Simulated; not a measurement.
Ionisation ladder of osmium, from Os to Os9+. Each ion is in the ground configuration listed by NIST, and IE = E(next ion) - E(this ion). All-electron calculation, non-relativistic Kohn-Sham, LDA (Slater exchange, Perdew-Wang correlation), spin-polarised, spherical densities, point nucleus; open shells are filled with parallel spins first (spin-orbit coupling, left out, can overturn this in heavy ions); relativity is left out, which matters for an element this heavy. Program: a radial shooting solver on a logarithmic mesh with Libxc functionals.

species           configuration  E (hartree)  IE, Delta-SCF (eV)  -e(HOMO) (eV)     HOMO  IE, NIST (eV)       kind  error (eV)
Os            [Xe] 4f14 5d6 6s2  -16286.3431               7.570          4.730  6s down          8.438       exp.      -0.868
Os+           [Xe] 4f14 5d6 6s1  -16286.0650              15.662         12.251    6s up             17  semi-emp.      -1.338
Os2+              [Xe] 4f14 5d6  -16285.4894              28.219         22.469  5d down             25     theory      +3.219
Os3+              [Xe] 4f14 5d5  -16284.4524              44.046         37.473    5d up             41     theory      +3.046
Os4+              [Xe] 4f14 5d4  -16282.8337              57.770         50.770    5d up             55     theory      +2.770
Os5+              [Xe] 4f14 5d3  -16280.7107              72.264         64.899    5d up             70     theory      +2.164
Os6+              [Xe] 4f14 5d2  -16278.0550              87.420         79.740    5d up             85     theory      +2.320
Os7+              [Xe] 4f14 5d1  -16274.8424              103.14         95.194    5d up          102.0  semi-emp.        +1.1
Os8+                  [Xe] 4f14  -16271.0521              167.65         158.17       5p          168.7  semi-emp.        -1.1
Os9+     [Kr] 4d10 4f14 5s2 5p5  -16264.8912              186.80         177.18  5p down            190     theory        -3.2

Reference values: NIST Atomic Spectra Database (exp. = measured, semi-emp. = semi-empirical, theory = theoretical value adopted there). Errors are taken from the NIST values before rounding. The ionisation energy per charge of the ion left behind rises most, in proportion, at Os8+ ([Xe] 4f14), from 12.892 to 18.627 eV. Against the entries that are not theoretical the mean signed error is -4.4 % and the largest -10.3 %. Relativity is left out here, which matters for elements this heavy. Open shells are spherical and high-spin; term and fine-structure splittings are not resolved.

Cost: 11 timed runs behind this took 0.3 to 6.4 s of wall time each (median 0.38 s), on one thread (processor not recorded).
